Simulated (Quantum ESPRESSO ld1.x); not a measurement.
All-electron atom: Cf in [Rn] 5f10 7s2. All-electron calculation, Dirac Kohn-Sham, OLYP, spin-unpolarised, spherical densities, point nucleus; open shells fill j = l - 1/2 first. Program: ld1.x of Quantum ESPRESSO 7.5.

X-ray form factor f0, the Fourier transform of the density (f0(0) = 98):

sin(theta)/lambda (1/angstrom),f0 (electrons)
0.05,96.426
0.1,92.718
0.15,88.217
0.2,83.465
0.25,78.694
0.3,74.090
0.4,65.862
0.5,59.100
0.6,53.541
0.8,44.874
1,38.381
1.25,32.135
1.5,27.111
2,19.694

The run behind this needed 1.3 s on one thread (processor not recorded).
